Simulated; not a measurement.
Ionisation ladder of protactinium, from Pa I to Pa XXII. Each ion is in the ground configuration listed by NIST, and IE = E(next ion) - E(this ion). All-electron calculation, scalar-relativistic Kohn-Sham, LDA (Slater exchange, VWN5 correlation), spin-polarised, spherical densities, finite nucleus; open shells are filled with parallel spins first (spin-orbit coupling, left out, can overturn this in heavy ions); Fermi nuclear charge, rms radius 5.6995 fm. Program: a radial shooting solver on a logarithmic mesh with Libxc functionals.

species,configuration,E (hartree),"IE, Delta-SCF (eV)",-e(HOMO) (eV),HOMO,<r> HOMO (bohr),"IE, NIST (eV)",kind,error (eV)
Pa I,[Rn] 5f2 6d1 7s2,-27177.0616,5.801,2.794,6d up,3.25,5.9,semi-emp.,-0.089
Pa II,[Rn] 5f2 7s2,-27176.8485,12.967,9.839,7s down,3.76,11.9,semi-emp.,+1.067
Pa III,[Rn] 5f2 6d1,-27176.3719,18.429,14.637,6d up,2.77,18.6,semi-emp.,-0.171
Pa IV,[Rn] 5f2,-27175.6947,31.676,24.975,5f up,1.48,30.9,semi-emp.,+0.776
Pa V,[Rn] 5f1,-27174.5306,45.885,38.519,5f up,1.38,44.3,theory,+1.585
Pa VI,[Rn],-27172.8444,76.412,70.247,6p,1.71,72,theory,+4.412
Pa VII,[Hg] 6p5,-27170.0363,89.008,82.720,6p down,1.68,85,theory,+3.908
Pa VIII,[Hg] 6p4,-27166.7653,101.79,95.438,6p down,1.64,99,theory,+2.9
Pa IX,[Hg] 6p3,-27163.0247,117.91,111.17,6p up,1.61,111,theory,+6.9
Pa X,[Hg] 6p2,-27158.6916,131.64,124.82,6p up,1.58,137,theory,-5.4
Pa XI,[Hg] 6p1,-27153.8540,145.44,138.63,6p up,1.55,153,theory,-7.6
Pa XII,[Hg],-27148.5091,191.45,183.63,6s,1.35,187,theory,+4.4
Pa XIII,[Xe] 4f14 5d10 6s1,-27141.4735,208.85,200.92,6s up,1.33,203,theory,+5.9
Pa XIV,[Xe] 4f14 5d10,-27133.7983,296.06,283.87,5d,0.868,292,theory,+4.1
Pa XV,[Xe] 4f14 5d9,-27122.9183,321.07,308.68,5d down,0.857,316,theory,+5.1
Pa XVI,[Xe] 4f14 5d8,-27111.1192,346.47,333.91,5d down,0.847,342,theory,+4.5
Pa XVII,[Xe] 4f14 5d7,-27098.3868,372.21,359.50,5d down,0.837,369,theory,+3.2
Pa XVIII,[Xe] 4f14 5d6,-27084.7083,398.26,385.42,5d down,0.827,395,theory,+3.3
Pa XIX,[Xe] 4f14 5d5,-27070.0726,431.26,417.94,5d up,0.817,423,theory,+8.3
Pa XX,[Xe] 4f14 5d4,-27054.2240,458.65,445.17,5d up,0.808,460,theory,-1.3
Pa XXI,[Xe] 4f14 5d3,-27037.3688,486.37,472.75,5d up,0.800,488,theory,-1.6
Pa XXII,[Xe] 4f14 5d2,-27019.4949,514.39,500.64,5d up,0.791,518,theory,-3.6

Reference values: NIST Atomic Spectra Database (exp. = measured, semi-emp. = semi-empirical, theory = theoretical value adopted there). Errors are taken from the NIST values before rounding. The ionisation energy per charge of the ion left behind rises most, in proportion, at Pa VI ([Rn]), from 9.177 to 12.735 eV. Against the entries that are not theoretical the mean signed error is +2.3 % and the largest +9.0 %. Open shells are spherical and high-spin; term and fine-structure splittings are not resolved. Spin-orbit splitting is averaged out at the scalar-relativistic level.

Run times: 23 timed runs behind this needed 0.24 to 0.32 s of wall time each (median 0.27 s), on one thread (processor not recorded).
